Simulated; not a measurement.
Nd, 60 electrons, occupied as [Xe] 4f4 6s2.

All-electron calculation, Dirac Kohn-Sham, exchange-only PBE, spin-unpolarised, spherical densities, finite nucleus; open shells fill j = l - 1/2 first; Fermi nuclear charge, rms radius 4.9123 fm. Program: a radial shooting solver on a logarithmic mesh with Libxc functionals.

Energy parts (hartree):
| part | energy |
|---|---|
| total | -9626.0862 |
| kinetic | 10383.2524 |
| electron-nucleus | -23524.9950 |
| Hartree | 3735.4134 |
| exchange | -219.7571 |

Orbitals (lengths in bohr, moments of r in powers of bohr; <r^-3> diverges for s and p1/2):
| orbital | occ. | eigenvalue (hartree) | <r> | <r^-3> | small-component weight |
|---|---|---|---|---|---|
| 1s1/2 | 2 | -1593.363 | 0.02363 | - | 4.95e-02 |
| 2s1/2 | 2 | -257.5688 | 0.1005 | - | 1.08e-02 |
| 2p1/2 | 2 | -243.6897 | 0.08422 | - | 1.09e-02 |
| 2p3/2 | 4 | -224.5758 | 0.09063 | 7951 | 1.02e-02 |
| 3s1/2 | 2 | -55.83617 | 0.2660 | - | 3.35e-03 |
| 3p1/2 | 2 | -49.90665 | 0.2556 | - | 3.30e-03 |
| 3p3/2 | 4 | -46.09153 | 0.2681 | 1633 | 3.10e-03 |
| 3d3/2 | 4 | -35.76108 | 0.2394 | 270.2 | 2.98e-03 |
| 3d5/2 | 6 | -34.93627 | 0.2433 | 243.9 | 2.93e-03 |
| 4s1/2 | 2 | -11.06556 | 0.6074 | - | 1.04e-03 |
| 4p1/2 | 2 | -8.82808 | 0.6238 | - | 9.74e-04 |
| 4p3/2 | 4 | -8.00048 | 0.6521 | 355.1 | 9.08e-04 |
| 4d3/2 | 4 | -4.32339 | 0.7016 | 48.97 | 7.55e-04 |
| 4d5/2 | 6 | -4.17723 | 0.7117 | 43.71 | 7.37e-04 |
| 5s1/2 | 2 | -1.44656 | 1.475 | - | 2.20e-04 |
| 5p1/2 | 2 | -0.85222 | 1.672 | - | 1.71e-04 |
| 5p3/2 | 4 | -0.74171 | 1.766 | 46.72 | 1.54e-04 |
| 6s1/2 | 2 | -0.10743 | 4.559 | - | 2.25e-05 |
| 5d3/2 | 0 | -0.04833 | 3.464 | 1.963 | 4.54e-05 |
| 5d5/2 | 0 | -0.04275 | 3.616 | 1.657 | 4.21e-05 |
| 6p1/2 | 0 | -0.03455 | 6.624 | - | 9.84e-06 |
| 4f5/2 | 4 | -0.03207 | 1.141 | 4.892 | 3.65e-04 |
| 6p3/2 | 0 | -0.02975 | 7.067 | 1.996 | 8.55e-06 |
| 4f7/2 | 0 | -0.01748 | 1.176 | 4.700 | 3.57e-04 |

The highest occupied level is 4f5/2 at -0.873 eV. The configuration is held as typed, so some empty levels lie below it. Summed over all electrons, <r^2> = 91.77 bohr^2, which gives a Langevin (diamagnetic) susceptibility term of -72.7 x 10^-6 cm^3/mol.

Run on one thread of a shared host, so times are rough (Arm Neoverse V2): 0.21 s of CPU time, 0.21 s wall, 20 iterations on 2440 mesh points.
